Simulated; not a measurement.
Species: U3+. Configuration: [Xe] 4f14 5d10 5f3 6s1 6p6 6f1 (not the ground configuration).

Method: Dirac Kohn-Sham, HCTH/407, spin-unpolarised, spherical densities, finite nucleus; open shells fill j = l - 1/2 first; Fermi nuclear charge, rms radius 5.8571 fm; computed with a radial shooting solver on a logarithmic mesh with Libxc functionals.

Energy parts (eV):
part                       energy
total                  -763978.60
kinetic                 933891.62
electron-nucleus      -1967120.89
Hartree                 282645.57
exchange-correlation    -13394.90

Orbitals (lengths in bohr, moments of r in powers of bohr; r(90%) holds 90 % of the orbital's charge):
orbital  occ.  eigenvalue (eV)  r(90%)   <1/r>  small-component weight
1s1/2       2        -115650.8  0.0253   122.4                1.27e-01
2s1/2       2        -21642.03  0.0895   30.95                3.00e-02
2p1/2       2        -20898.53  0.0775   30.95                3.02e-02
2p3/2       4        -17072.63  0.0910   22.79                2.55e-02
3s1/2       2        -5490.105   0.217   11.27                1.03e-02
3p1/2       2        -5146.089   0.209   11.19                1.03e-02
3p3/2       4        -4264.151   0.235   9.033                8.90e-03
3d3/2       4        -3709.701   0.210   8.940                8.80e-03
3d5/2       6        -3530.367   0.217   8.503                8.45e-03
4s1/2       2        -1423.191   0.458   4.835                3.74e-03
4p1/2       2        -1267.019   0.461   4.730                3.65e-03
4p3/2       4        -1036.679   0.512   3.986                3.11e-03
4d3/2       4        -785.2159   0.520   3.808                2.91e-03
4d5/2       6        -742.7428   0.536   3.655                2.78e-03
4f5/2       6        -411.7224   0.545   3.389                2.44e-03
4f7/2       8        -400.6316   0.552   3.332                2.39e-03
5s1/2       2        -340.5759   0.942   2.146                1.20e-03
5p1/2       2        -279.6614   0.987   2.036                1.11e-03
5p3/2       4        -225.0015    1.10   1.761                9.29e-04
5d3/2       4        -135.1446    1.26   1.541                7.39e-04
5d5/2       6        -126.9877    1.30   1.484                6.99e-04
6s1/2       1         -77.4871    2.04  0.9210                3.05e-04
6p1/2       2         -59.2461    2.27  0.8271                2.51e-04
6p3/2       4         -49.3975    2.55  0.7217                2.01e-04
5f5/2       3         -33.7646    2.08  0.9907                3.34e-04
5f7/2       0         -32.7953    2.12  0.9699                3.22e-04
6d3/2       0         -27.3036    3.43  0.5419                1.18e-04
6d5/2       0         -26.3002    3.54  0.5235                1.11e-04
7s1/2       0         -24.9849    4.44  0.4049                7.30e-05
6f5/2       1         -11.3357    6.79  0.2714                3.48e-05
6f7/2       0         -11.2602    6.85  0.2693                3.46e-05

The highest occupied level is 6f5/2 at -11.336 eV. The configuration is held as typed, so some empty levels lie below it. Summed over all electrons, <r^2> = 71.43 bohr^2, which gives a Langevin (diamagnetic) susceptibility term of -56.6 x 10^-6 cm^3/mol. The electron density at the nucleus is 6.128e+06 e/bohr^3.

Run on one thread of a shared host, so times are rough (Arm Neoverse N1): 0.3 s of CPU time, 0.3 s wall, 16 iterations on 2297 mesh points.
